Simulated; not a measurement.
The numbers below are computed, except where a source is named.
Question: Coherent X-ray form factor from a spherical all-electron density. Level of theory: scalar-relativistic Kohn-Sham, BLYP, spin-unpolarised, spherical densities, finite nucleus; Fermi nuclear charge, rms radius of each element as measured or else 0.836 A^(1/3) + 0.57 fm (a radial shooting solver on a logarithmic mesh with Libxc functionals).

sin(theta)/lambda (1/angstrom)  f0 (electrons)
0.05                                    97.203
0.1                                     94.923
0.15                                    91.453
0.2                                     87.192
0.25                                    82.542
0.3                                     77.842
0.4                                     69.125
0.5                                     61.822
0.6                                     55.851
0.8                                     46.730
1                                       40.046
1.25                                    33.753
1.5                                     28.741
2                                       20.999

The species is in the configuration that NIST lists as its ground one. Which atom or ion scatters so?

Answer: The nobelium ion No4+, [Rn] 5f12. Extrapolating in s^2 from the first two rows gives f0(0) = 98.0, near the electron count 98; among species with that count, the fall with angle is slower the higher Z, and the table is that of Z = 102; from so few rows the species is fixed only to a neighbour or two.

Timing: the run behind this took 0.18 s of wall time on one thread (processor not recorded).
